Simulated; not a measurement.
Values are calculated unless marked as measured or tabulated.
Pm I, 61 electrons, occupied as [Xe] 4f5 6s2.

Code: a radial shooting solver on a logarithmic mesh with Libxc functionals. Model: scalar-relativistic Kohn-Sham, Slater X-alpha with alpha = 0.912, spin-unpolarised, spherical densities, finite nucleus; Fermi nuclear charge, rms radius 4.962 fm.

Energy parts (hartree):
| part | energy |
|---|---|
| total | -10086.8344 |
| kinetic | 10759.3580 |
| electron-nucleus | -24478.0240 |
| Hartree | 3929.0241 |
| exchange | -297.1924 |

Orbitals (lengths in bohr, moments of r in powers of bohr; r(max) is where P^2 peaks):
orbital,occ.,eigenvalue (hartree),r(max),<r^4>,<r^2>
1s,2,-1660.493,0.01478,1.411e-06,0.0007303
2s,2,-271.1964,0.08365,0.0002273,0.01151
2p,6,-242.6633,0.06742,0.0001673,0.009201
3s,2,-59.45559,0.2378,0.008934,0.07692
3p,6,-50.45721,0.2327,0.009290,0.07679
3d,10,-38.08818,0.1905,0.007480,0.06471
4s,2,-11.92300,0.5490,0.2235,0.3920
4p,6,-8.95193,0.5722,0.2916,0.4415
4d,10,-4.73628,0.5968,0.4702,0.5371
4f,5,-0.21554,0.6218,5.245,1.281
5s,2,-1.62812,1.275,7.661,2.271
5p,6,-0.90597,1.443,15.40,3.138
6s,2,-0.14493,3.554,599.1,19.59

The highest occupied level is 6s at -3.944 eV. The density falls to 0.001 e/bohr^3 at r = 5.20 bohr. Summed over all electrons, <r^2> = 79.10 bohr^2, which gives a Langevin (diamagnetic) susceptibility term of -62.6 x 10^-6 cm^3/mol. The electron density at the nucleus is 5.141e+05 e/bohr^3 (large components only).

The calculation behind this took 0.29 s of wall time on one thread (processor not recorded).
